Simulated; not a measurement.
All-electron atom: the curium ion Cm15+ in [Hg] 5f1.

All-electron calculation, Dirac Kohn-Sham, exchange-only PBE, spin-unpolarised, spherical densities, finite nucleus; open shells fill j = l - 1/2 first; Fermi nuclear charge, rms radius 5.8153 fm. Program: a radial shooting solver on a logarithmic mesh with Libxc functionals.

Energy parts (eV):
| part | energy |
|---|---|
| total | -850958.19 |
| kinetic | 1066645.91 |
| electron-nucleus | -2196282.78 |
| Hartree | 292345.16 |
| exchange | -13666.48 |

Orbitals (lengths in bohr, moments of r in powers of bohr; <r^-3> diverges for s and p1/2):
orbital  occ.  eigenvalue (eV)      <r>  <r^-3>       <r^4>
1s1/2       2        -128638.5  0.01281       -   1.560e-07
2s1/2       2        -24647.89  0.05290       -  0.00002069
2p1/2       2        -23842.40  0.04254       -  0.00001164
2p3/2       4        -19103.27  0.05333   41300  0.00002369
3s1/2       2        -6514.477   0.1380       -   0.0007341
3p1/2       2        -6140.377   0.1292       -   0.0006160
3p3/2       4        -5036.074   0.1485   10440    0.001032
3d3/2       4        -4441.035   0.1278    1866   0.0006455
3d5/2       6        -4222.518   0.1334    1399   0.0007462
4s1/2       2        -1903.341   0.2985       -     0.01452
4p1/2       2        -1731.172   0.2959       -     0.01459
4p3/2       4        -1436.341   0.3333    2828     0.02313
4d3/2       4        -1161.981   0.3281   479.4     0.02358
4d5/2       6        -1108.469   0.3390   349.3     0.02670
4f5/2       6        -747.5945   0.3237   88.82     0.02607
4f7/2       8        -733.0893   0.3290   82.67     0.02765
5s1/2       2        -636.0677   0.6079       -      0.2362
5p1/2       2        -565.9998   0.6266       -      0.2723
5p3/2       4        -489.7620   0.6991   736.2      0.4183
5d3/2       4        -384.5830   0.7551   110.3      0.5950
5d5/2       6        -372.4224   0.7769   80.08      0.6644
6s1/2       2        -283.9349    1.163       -       3.015
5f5/2       1        -251.1768   0.9164   15.06       1.390
5f7/2       0        -248.7686   0.9272   14.04       1.452

The highest occupied level is 5f5/2 at -251.18 eV. The density falls to 0.001 e/bohr^3 at r = 2.21 bohr. Summed over all electrons, <r^2> = 18.85 bohr^2, which gives a Langevin (diamagnetic) susceptibility term of -14.9 x 10^-6 cm^3/mol.

The calculation behind this took 0.16 s of wall time on one thread (processor not recorded).
